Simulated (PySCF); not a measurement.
# Inner-shell spinors of the heavy atoms in Zr(NMe2)F3 (SMILES C[N](C)[Zr]([F])([F])[F])

Geometry (Å), atoms numbered from 1 in this order:
```xyz
13

Zr    0.037    0.048   -1.833
N    -0.008    0.049    0.171
C     1.088   -0.514    0.926
C    -1.121    0.499    0.972
H     1.517    0.222    1.633
H     1.906   -0.832    0.258
H     0.773   -1.400    1.510
H    -1.921    0.910    0.336
H    -1.558   -0.327    1.566
H    -0.820    1.295    1.679
F     1.845    0.386   -2.359
F    -1.250    1.326   -2.435
F    -0.457   -1.714   -2.402
```

[PySCF integrals, density fitting: core levels; PBE0/pcSseg-1 (x2c-TZVPall-2c with s functions decontracted on Zr), gas phase, finite nuclei, PBE0-D3(BJ)/def2-SVP geometry]

Spinor energies are not binding energies: they lack relaxation and carry the functional's self-interaction error, while the splittings of deep shells compare well with spectra.

Task: List the spinor energies −ε of Zr1 between 25 eV and 9 keV with their spin–orbit splittings (two-component X2C with spin–orbit coupling (screened-nuclear two-electron part)).

Result: 
| shell | −ε (eV) | splitting (eV) |
| --- | --- | --- |
| 2s | 2495.7 |  |
| 2p1/2 | 2282.4 | 85.69 |
| 2p3/2 | 2196.7 |  |
| 3s | 417.5 |  |
| 3p1/2 | 337.8 | 13.85 |
| 3p3/2 | 324.0 |  |
| 3d3/2 | 183.48 | 2.47 |
| 3d5/2 | 181.02 |  |
| 4s | 58.76 |  |
| 4p1/2 | 36.85 | 1.76 |
| 4p3/2 | 35.09 |  |

Timing: the PySCF run behind this (13 atoms in its input) took 3.9 min on one thread of Arm Neoverse V1, with a peak memory of 1.5 GiB. The host was shared with other jobs.
